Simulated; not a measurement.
Results of a calculation; reference values are marked as such.
All-electron atom: Po V in [Hg].

Code: a radial shooting solver on a logarithmic mesh with Libxc functionals. Model: Dirac Kohn-Sham, OLYP, spin-unpolarised, spherical densities, point nucleus.

Energy parts (eV):
| part | energy |
|---|---|
| total | -605511.77 |
| kinetic | 711715.10 |
| electron-nucleus | -1534867.94 |
| Hartree | 228899.99 |
| exchange-correlation | -11258.93 |

Orbitals (lengths in bohr, moments of r in powers of bohr; <r^-3> diverges for s and p1/2; r(max) is where P^2 peaks; r(90%) holds 90 % of the orbital's charge):
orbital  occ.  eigenvalue (eV)   <1/r>  r(90%)  <r^-3>    r(max)  small-component weight
1s1/2       2        -93148.31   105.4  0.0285       -  0.009469                1.03e-01
2s1/2       2        -16837.67   26.16   0.102       -   0.05545                2.40e-02
2p1/2       2        -16184.41   26.08  0.0887       -   0.04041                2.40e-02
2p3/2       4        -13727.95   20.52   0.101   25470   0.04836                2.10e-02
3s1/2       2        -4118.659   9.581   0.248       -    0.1561                8.10e-03
3p1/2       2        -3823.838   9.486   0.239       -    0.1452                8.04e-03
3p3/2       4        -3271.712   8.027   0.262    6077    0.1612                7.15e-03
3d3/2       4        -2791.981   7.930   0.236    1071    0.1249                7.04e-03
3d5/2       6        -2675.280   7.611   0.243   864.6    0.1292                6.81e-03
4s1/2       2        -989.7324   4.080   0.530       -    0.3499                2.82e-03
4p1/2       2        -861.0657   3.969   0.537       -    0.3471                2.72e-03
4p3/2       4        -723.8897   3.464   0.587    1518    0.3793                2.38e-03
4d3/2       4        -515.4150   3.272   0.606   244.7    0.3694                2.18e-03
4d5/2       6        -489.7874   3.160   0.622   192.8    0.3791                2.09e-03
4f5/2       6        -218.2801   2.841   0.671   43.72    0.3319                1.74e-03
4f7/2       8        -212.2692   2.799   0.680   41.33    0.3363                1.70e-03
5s1/2       2        -212.7233   1.722    1.15       -    0.7533                7.93e-04
5p1/2       2        -167.3839   1.603    1.23       -    0.7861                7.04e-04
5p3/2       4        -140.0763   1.418    1.36   298.6    0.8614                5.95e-04
5d3/2       4         -75.9395   1.161    1.68   34.76    0.9785                4.14e-04
5d5/2       6         -72.3779   1.121    1.73   26.87     1.007                3.91e-04
6s1/2       2         -53.6004  0.6923    2.69       -     1.712                1.68e-04
6p1/2       0         -42.1267  0.6020    3.09       -     1.913                1.29e-04
6p3/2       0         -38.0861  0.5406    3.38   44.19     2.112                1.08e-04
7s1/2       0         -24.1866  0.3477    5.16       -     3.660                5.60e-05

The highest occupied level is 6s1/2 at -53.600 eV. Summed over all electrons, <r^2> = 37.25 bohr^2, which gives a Langevin (diamagnetic) susceptibility term of -29.5 x 10^-6 cm^3/mol. For comparison, the ionisation energy in NIST's Atomic Spectra Database is 57 eV (theoretical). In exact Kohn-Sham theory the highest level is minus the ionisation energy, but local and semilocal functionals leave it too shallow, through self-interaction and a potential that decays too fast; potentials with the right tail come closer. The density falls to 0.001 e/bohr^3 at r = 3.29 bohr.

Time and hardware: the calculation behind this took 0.21 s of wall time on one thread (processor not recorded).
